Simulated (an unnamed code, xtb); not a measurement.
**A geometry optimisation of C2H5BrZn with r2SCAN-D4/def2-SVP**

The starting geometry of this gas-phase singlet has its atoms placed at random.

```csv
atom,x (Å),y (Å),z (Å)
C,-0.1629,-2.0930,-0.4251
C,-1.6771,0.3042,0.5203
Br,0.2516,1.9182,-1.2896
Zn,-1.0840,-0.6172,-1.5918
H,-0.5700,1.0412,-0.0964
H,1.2895,0.1767,-1.5720
H,-0.4446,-1.0001,0.5775
H,0.4639,-1.1659,-1.4841
H,-1.7571,0.7563,-0.9179
```

One run relaxed it with r2SCAN-D4/def2-SVP. What is a likely outcome?

It ends as `C[CH2][Zn][Br]`. Distances that change by over a tenth: C2–Zn4 (2.38 → 2.93 Å). Contacts that open: Br3–H5 (1.69 → 6.07 Å), Zn4–H8 (1.65 → 2.50 Å), Zn4–H9 (1.67 → 3.16 Å). Contacts that close: C1–C2 (2.99 → 1.53 Å), C1–H7 (1.51 → 1.11 Å), C1–H8 (1.54 → 1.11 Å), C2–H5 (1.47 → 1.10 Å), C2–H6 (3.63 → 1.10 Å), C2–H9 (1.51 → 1.10 Å), Br3–Zn4 (2.88 → 2.25 Å).

The energy falls by 16.54 eV over 34 steps:

| step | E − E(last) (eV) |
| --- | --- |
| 1 | 16.544 |
| 5 | 9.390 |
| 8 | 8.522 |
| 12 | 6.368 |
| 16 | 5.319 |
| 19 | 3.308 |
| 23 | 0.877 |
| 27 | 0.246 |
| 30 | 0.035 |
| 34 | 0.000 |

Final geometry (Å):

```yaml
atoms:
  - { symbol: C, position_ang: [-0.2118, -0.6884, -0.5214] }
  - { symbol: C, position_ang: [-1.0355, 0.3742, 0.2106] }
  - { symbol: Br, position_ang: [1.0529, 0.4193, -4.3508] }
  - { symbol: Zn, position_ang: [0.3734, -0.1795, -2.2951] }
  - { symbol: H, position_ang: [-1.3358, 0.0307, 1.2162] }
  - { symbol: H, position_ang: [-0.4751, 1.3133, 0.3481] }
  - { symbol: H, position_ang: [-0.7873, -1.6269, -0.6181] }
  - { symbol: H, position_ang: [0.6900, -0.9499, 0.0615] }
  - { symbol: H, position_ang: [-1.9618, 0.6276, -0.3302] }
```

From the same start GFN2-xTB reaches the same bonding as this run.

From so rough a start the end depends on the optimiser's path, so another program may land elsewhere. The end wasn't checked by frequencies. Run with the unnamed code, 99 s on 2 threads of Intel(R) Xeon(R) Processor @ 2.70GHz (shared host).
